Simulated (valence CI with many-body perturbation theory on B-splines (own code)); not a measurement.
**Valence orbitals of Md28+**

Method: configuration interaction combined with many-body perturbation theory (CI+MBPT): five valence electrons over a frozen Dirac-Fock core [Xe] 4f14, radial functions for each j: 7 s, 7 p, 8 d, 6 f, 4 g, 1 h, with the one-electron correlation potential Σ1, the two-electron term Σ2, the three-electron term Σ3, Breit, model QED; selected CI, second order for the rest (own B-spline code, finite nucleus).

No measured spectrum was set against this ion. As an estimate, large intervals hold to a few tenths of a per cent, small ones and those within an open d or f shell to about a per cent. Only levels of the ground parity were solved; by the run's estimate the other parity begins above the list, which can be wrong where configurations are misplaced.

These are the spectroscopic orbitals of the CI (the correlating ones are not listed), shaped by the core and the other valence electrons. h is the expectation value of the core's Dirac-Fock operator, without the valence repulsion; Σ1 is computed up to l = 3 at one energy for each symmetry, that of its lowest orbital but kept below the first core excitation, so for empty shells it is not the orbital's own correlation shift; Breit and QED include the response of the core.

| Orbital | h (hartree) | Σ1 (cm⁻¹) | Breit (cm⁻¹) | QED (cm⁻¹) | ⟨r⟩ (bohr) |
| --- | --- | --- | --- | --- | --- |
| 6s1/2 | -28.22 | -14869 | 4316 | 3511 | 0.9357 |
| 7s1/2 | -18.537 | -5817 | 2290 | 1863 | 1.427 |
| 8s1/2 | -13.146 | -3040 | 1334 | 1104 | 2.023 |
| 6p1/2 | -26.678 | -14091 | 6474 | 450 | 0.9665 |
| 7p1/2 | -17.695 | -5860 | 3528 | 249 | 1.471 |
| 8p1/2 | -12.634 | -3134 | 2063 | 151 | 2.081 |
| 6p3/2 | -24.692 | -10035 | 2831 | 562 | 1.052 |
| 7p3/2 | -16.624 | -4547 | 1612 | 322 | 1.570 |
| 8p3/2 | -11.986 | -2527 | 1155 | 198 | 2.197 |
| 5d3/2 | -36.497 | -19993 | 5515 | -718 | 0.6361 |
| 6d3/2 | -22.291 | -9025 | 2442 | -232 | 1.103 |
| 7d3/2 | -15.27 | -4486 | 1354 | -124 | 1.658 |
| 5d5/2 | -35.696 | -18339 | 3158 | -340 | 0.6533 |
| 6d5/2 | -21.918 | -8904 | 1494 | -81.6 | 1.124 |
| 7d5/2 | -15.061 | -4464 | 864 | -41.4 | 1.683 |
| 5f5/2 | -29.492 | -34043 | 904 | -598 | 0.7028 |
| 6f5/2 | -19.02 | -9788 | 551 | -237 | 1.218 |
| 5f7/2 | -29.294 | -29554 | -111 | -457 | 0.7099 |
| 6f7/2 | -18.918 | -9280 | 75.8 | -174 | 1.226 |
| 5g7/2 | -23.525 |  | -486 | -277 | 0.7724 |
| 5g9/2 | -23.506 |  | -828 | -248 | 0.7742 |

Among the shells of the start configuration 5d5, Σ1 is largest in size for 5d3/2, where it is 0.25 % of h.

Lowest root of each symmetry, sizes in configuration state functions:

```tsv
J	Parity	Roots	Reference	Variational	Second order	Change by selected CI (cm⁻¹)	Change by second order (cm⁻¹)
1/2	even	4	13	21392	398175	-21941	-25
3/2	even	7	19	25946	758348	-19859	-58
5/2	even	10	24	26778	1300392	-19190	-92
7/2	even	7	20	24445	1183808	-19013	-152
9/2	even	5	14	24581	1165939	-19569	-152
11/2	even	3	7	25732	1086472	-18031	-57
13/2	even	1	3	18565	628499	-17313	-38
```

Run time: the calculation behind this took 5.6 min (wall time) on one thread of Arm Neoverse V1. The host was shared with other jobs, which can slow a run.
